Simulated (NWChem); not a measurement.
```json
[
 {"": "A", "SMILES": "FB(Cl)O", "formula": "BHOClF", "geometry optimised at": "PBE0/def2-SVP"},
 {"": "B", "SMILES": "C=C(F)[SiH2]N", "formula": "C2H6FNSi", "geometry optimised at": "PBE0/def2-SVP"},
 {"": "C", "SMILES": "[F][Be][Cl]", "formula": "BeClF", "geometry optimised at": "B3LYP/6-31G* (spherical d)"},
 {"": "D", "SMILES": "NB(N)CF", "formula": "CH6BFN2", "geometry optimised at": "PBE0/def2-SVP"}
]
```

Task: Rank by static isotropic polarisability, lowest first, as NWChem gives it at PBE0/6-31+G*. Flexible species stand in one conformer each, which need not be the lowest.

Result: C (21.6 bohr³), A (27.2 bohr³), D (41.5 bohr³), B (57.4 bohr³)
